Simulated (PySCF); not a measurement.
## Frontier levels across methods

Compound: C₃H₆BrFSi.
Atom-mapped SMILES: `[CH2:1]=[CH:2][CH2:3][Si@@H:4]([F:5])[Br:6]` (hydrogens: H7, H8 on C1; H9 on C2; H10, H11 on C3; H12 on Si4)

Geometry (PBE0-D3(BJ)/def2-SVP, Å), atoms numbered from 1 in this order:
```
atom  x, y, z in Å
C1     1.994   -0.180   -0.534
C2     0.990    0.518    0.002
C3    -0.109   -0.057    0.837
Si4   -1.685   -0.236   -0.148
F5    -2.851   -0.834    0.809
Br6   -2.347    1.759   -0.852
H7     2.748    0.302   -1.161
H8     2.105   -1.255   -0.359
H9     0.922    1.592   -0.207
H10   -0.332    0.575    1.713
H11    0.154   -1.063    1.209
H12   -1.554   -1.136   -1.319
```

Basis pcSseg-1 throughout (PySCF), one geometry. Isolated species at its PBE0-D3(BJ)/def2-SVP geometry (one conformer only). The calculation is non-relativistic, for bromine too.

Q: How do the orbital energies, the gap and the dipole change with the method?

A: 
```
   method                    kind  HOMO (eV)  LUMO (eV)  gap (eV)  μ (D)  SCF cycles
     BLYP                     GGA      -6.28      -1.08      5.20   1.74          14
    B97-D                     GGA      -6.41      -1.14      5.27   1.85          14
     OPBE                     GGA      -6.44      -1.15      5.29   1.87          13
      PBE                     GGA      -6.46      -1.26      5.20   1.80          14
      KT3                     GGA      -6.47      -1.20      5.27   1.81          14
      KT2                     GGA      -6.48      -1.29      5.19   1.85          14
     BP86                     GGA      -6.57      -1.36      5.21   1.83          13
      LDA                     LDA      -6.64      -1.51      5.13   1.86          14
    B97-2           global hybrid      -7.36      -0.33      7.03   1.97          12
    B3LYP           global hybrid      -7.37      -0.47      6.90   1.89          13
     PBE0           global hybrid      -7.61      -0.29      7.32   1.97          12
 mPW1PW91           global hybrid      -7.63      -0.30      7.33   1.99          12
BHandHLYP           global hybrid      -8.57       0.83      9.41   2.05          11
CAM-B3LYP  range-separated hybrid      -8.91       0.89      9.80   1.95          11
  wB97X-D  range-separated hybrid      -9.46       1.51     10.98   2.01          12
       HF            Hartree–Fock     -10.02       3.51     13.53   2.21          10
  LC-wPBE  range-separated hybrid     -10.31       2.00     12.32   2.03          12
```

The HOMO spans 4.03 eV, from BLYP down to LC-wPBE, and the gap runs from 5.13 eV (LDA) to 13.53 eV (HF). Over the methods BLYP (0 %), B97-D (0 %), OPBE (0 %), PBE (0 %), KT3 (0 %), KT2 (0 %), BP86 (0 %), LDA (0 %), B97-2 (21 %), B3LYP (20 %), PBE0 (25 %), mPW1PW91 (25 %), BHandHLYP (50 %), HF (100 %), a straight line through the gap against the share of exact exchange rises by 0.83 eV for each 10 % (correlation coefficient 1.000). The dipole ranges from 1.74 D (BLYP) to 2.21 D (HF). This basis has no diffuse functions.

Timing: 17 timed runs behind this (inputs of 12 atoms) took 12 to 28 s of wall time each (median 24 s), on one thread of Arm Neoverse V1 or Arm Neoverse V2. Of these: HF/pcSseg-1 NMR shielding, 12 s; B97-2/pcSseg-1 NMR shielding, 14 s; CAM-B3LYP/pcSseg-1 NMR shielding, 20 s; BP86/pcSseg-1 NMR shielding, 25 s; B97-D/pcSseg-1 NMR shielding, 26 s; B3LYP/pcSseg-1 NMR shielding, 28 s. The times give a sense of scale, and aren't a controlled comparison. The hosts were shared with other jobs, which can slow a run.
